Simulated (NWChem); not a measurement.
## Ionisation of propylene glycol (C3H8O2)

SMILES: CC(O)CO
```xyz
13

C      1.8353     0.1466     0.3856
C      0.4392     0.2854    -0.2048
O     -0.3051     1.3351     0.4179
C     -0.3879    -1.0010    -0.1430
O     -1.6812    -0.7897    -0.6448
H      2.3701     1.1071     0.3387
H      1.7888    -0.1696     1.4430
H      2.4263    -0.6060    -0.1604
H      0.5090     0.5896    -1.2630
H     -0.2663     1.1979     1.3760
H      0.0896    -1.7957    -0.7412
H     -0.4055    -1.3592     0.9130
H     -1.9410     0.0870    -0.3186
```
Charge 0, spin multiplicity 1.

The numbers come from NWChem runs, not from measurements. All single points use one geometry, from B3LYP/def2-SVP, a minimum by its harmonic frequencies. It is one conformer; others weren't searched.

Basis set: def2-SVP. −ε marks an orbital energy of the parent.

The correlated methods keep 5 core orbitals frozen. B3LYP has NWChem's definition, with VWN1-RPA local correlation.

Task: Order these methods by the first vertical ionisation energy they give, lowest first: −ε(HOMO) of HF, −ε(HOMO) of LDA (SVWN5), −ε(HOMO) of B3LYP, −ε(HOMO) of PBE.

Result: −ε(HOMO) of PBE (5.64 eV), −ε(HOMO) of LDA (SVWN5) (5.75 eV), −ε(HOMO) of B3LYP (7.09 eV), −ε(HOMO) of HF (11.65 eV)
